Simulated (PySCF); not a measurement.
C5H10Si. Atoms are numbered in the order given.

```xyz
16

C      3.1819    -0.5186     0.4428
C      1.9769    -0.0609     0.8095
Si     0.7195     0.6527    -0.3867
C     -0.8690    -0.3326    -0.3771
C     -2.0640     0.1759    -0.0328
C     -3.3622    -0.5727     0.0042
H      3.5155    -0.4916    -0.6012
H      3.8928    -0.9402     1.1631
H      1.7046    -0.1204     1.8726
H      0.3780     2.0587    -0.0090
H      1.3511     0.6470    -1.7421
H     -0.8271    -1.3957    -0.6561
H     -2.1255     1.2362     0.2515
H     -3.8045    -0.5443     1.0156
H     -3.2364    -1.6256    -0.2902
H     -4.1034    -0.1087    -0.6702
```

The structure is a stationary point at B3LYP-D3(BJ)/def2-SVP. The structure was generated by enumeration; whether it is a known compound was not checked. Other conformers were not sampled.

These are PBE0/def2-TZVP (PySCF) values and carry that method's errors.

ESP charges are fitted to the potential on shells at 1.4 to 2.0 van der Waals radii. Atomic charges (e):

| atom | Mulliken | IAO | ESP fit | meta-Löwdin |
|---|---|---|---|---|
| C1 | -0.25 | -0.28 | -0.42 | -0.22 |
| C2 | -0.24 | -0.43 | -0.14 | -0.35 |
| Si3 | 0.27 | 0.78 | 0.22 | 0.62 |
| C4 | -0.27 | -0.46 | -0.43 | -0.38 |
| C5 | -0.10 | -0.10 | 0.15 | -0.06 |
| C6 | -0.34 | -0.43 | -0.56 | -0.34 |
| H7 | 0.13 | 0.15 | 0.19 | 0.12 |
| H8 | 0.13 | 0.15 | 0.18 | 0.12 |
| H9 | 0.12 | 0.15 | 0.14 | 0.12 |
| H10 | -0.04 | -0.14 | -0.07 | -0.11 |
| H11 | -0.04 | -0.14 | -0.04 | -0.11 |
| H12 | 0.11 | 0.15 | 0.21 | 0.12 |
| H13 | 0.12 | 0.14 | 0.09 | 0.11 |
| H14 | 0.13 | 0.16 | 0.16 | 0.13 |
| H15 | 0.12 | 0.15 | 0.16 | 0.12 |
| H16 | 0.13 | 0.16 | 0.16 | 0.13 |

Computed Mayer and Wiberg (Löwdin basis) orders of the bonds:
```tsv
bond	Mayer	Wiberg
C1–C2	1.94	2.22
C2–Si3	0.99	1.11
Si3–C4	1.01	1.13
C4–C5	1.90	2.07
C5–C6	0.99	1.32
C1–H7	0.95	0.89
C1–H8	0.95	0.89
C2–H9	0.93	0.84
Si3–H10	0.95	0.90
Si3–H11	0.95	0.90
C4–H12	0.93	0.83
C5–H13	0.94	0.82
C6–H14	0.95	0.89
C6–H15	0.97	0.90
C6–H16	0.95	0.89
```
